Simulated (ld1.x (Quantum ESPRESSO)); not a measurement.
Pseudopotential generation for cerium (Ce): TM, PBEsol, scalar-relativistic.

ld1.x (Quantum ESPRESSO) 7.5 was run on this input:

```
&input
   title='Ce', zed=58., rel=1, dft='PBESOL', iswitch=3,
   config='[Xe] 4f1 5d1 6s2 6p0',
   nld=4, rlderiv=3.85, eminld=-5.0, emaxld=5.0, deld=0.02
 /
 &inputp
   pseudotype=2, tm=.true., lloc=1,
   nlcc=.true., new_core_ps=.true., rcore=0.70,
   file_pseudopw='Ce.UPF', file_wfcaegen='ae.wfc', file_wfcncgen='nc.wfc', file_beta='beta', file_chi='chi'
 /
4
5S  1  0   2.00   0.00  2.25  2.25  0.0
5D  3  2   1.00   0.00  3.55  3.55  0.0
4F  4  3   1.00   0.00  1.25  1.25  0.0
5P  2  1   6.00   0.00  2.10  2.10  0.0
 &test
   configts(1)='4f1 5s2 5p6 5d1 6s2 6p0'
 /
```

Command:

```bash
ld1.x < Ce.in > Ce.out
```

Output (shortened: banner, matrices, multipoles, cross overlaps and the repeated all-electron block are left out):

```
[... start of the log left out ...]

      Wfc   5S  rcut= 2.258  Using Troullier-Martins method

      Wfc   5D  rcut= 3.542  Using Troullier-Martins method

      Wfc   4F  rcut= 1.239  Using Troullier-Martins method

     ------------------- End of pseudopotential generation -------------------

     Computing logarithmic derivative in   3.84136

       Warning: n=4, l=3 expected 0 nodes, found 1
       Setting wfc to zero for this iteration
       (This warning will only be printed once per wavefunction)

       Warning: n=1, l=0 expected 0 nodes, found 1
       Setting wfc to zero for this iteration
       (This warning will only be printed once per wavefunction)

       Warning: n=3, l=2 expected 0 nodes, found 1
       Setting wfc to zero for this iteration
       (This warning will only be printed once per wavefunction)

       Warning: n=2, l=1 expected 0 nodes, found 1
       Setting wfc to zero for this iteration
       (This warning will only be printed once per wavefunction)

     [... 2 repeated lines left out ...]
       (This warning will only be printed once per wavefunction)

 %%%%%%%%%%%%%%%%%%%%%%%%%%%%%%%%%%%%%%%%%%%%%%%%%%%%%%%%%%%%%%%%%%%%%%%%%%%%%%
     Error in routine run_pseudo (1):
     Errors in PS-KS equation
 %%%%%%%%%%%%%%%%%%%%%%%%%%%%%%%%%%%%%%%%%%%%%%%%%%%%%%%%%%%%%%%%%%%%%%%%%%%%%%

     stopping ...
```

The run stopped because the pseudo-atom solver did not find the valence states with the expected number of nodes, which is the usual sign of a ghost state.

The run took about 1.4 s on one core of a shared server CPU.
